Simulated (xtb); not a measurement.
xtb input (GFN2-xTB):

```bash
xtb mol.xyz --gfn 2 --sp --chrg 1 --uhf 0
```
mol.xyz:
```
1

B      0.00000000     0.00000000     0.00000000
```

From its output:

```
[ERROR] Program stopped due to fatal error
-3- Single point calculation terminated
-2- xtb_calculator_singlepoint: Electronic structure method terminated
-1- scf: Self consistent charge iterator did not converge
########################################################################
```

Convergence was not reached.
